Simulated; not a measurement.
The numbers below are computed, except where a source is named.
These are the eigenvalues of the occupied orbitals of an atom or ion with whole-number occupations (eV). Level of theory: Dirac Kohn-Sham, BLYP, spin-unpolarised, spherical densities, finite nucleus; Fermi nuclear charge, rms radius of each element as measured or else 0.836 A^(1/3) + 0.57 fm (a radial shooting solver on a logarithmic mesh with Libxc functionals).

orbital  eigenvalue
1s1/2     -103921.2
2s1/2     -19090.55
2p1/2     -18396.55
2p3/2     -15320.80
3s1/2     -4743.519
3p1/2     -4425.209
3p3/2     -3725.133
3d3/2     -3207.268
3d5/2     -3062.060
4s1/2     -1172.270
4p1/2     -1030.307
4p3/2     -852.0603
4d3/2     -622.1037
4d5/2     -588.9911
4f5/2     -287.9530
4f7/2     -279.7210
5s1/2     -253.2151
5p1/2     -200.3136
5p3/2     -161.1538
5d3/2      -84.2101
5d5/2      -78.6537
6s1/2      -46.7592
6p1/2      -32.6730
6p3/2      -26.8931

Which element is it, and in what charge state? The configuration may be excited. Open shells, if any, are shared by 2j + 1.

Answer. Z = 88, radium, charge +2: Ra2+ in [Rn]. The list shows which subshells hold electrons but not how many an open one holds; the 1s level, -3819 hartree, gives Z - s = 87.4 by -(Z - s)^2/2, which with screening and relativity narrows Z to a few neighbours, and the depths of the outer levels then fix element, charge and occupations together.

The calculation behind this took 0.18 s of wall time on one thread (processor not recorded).
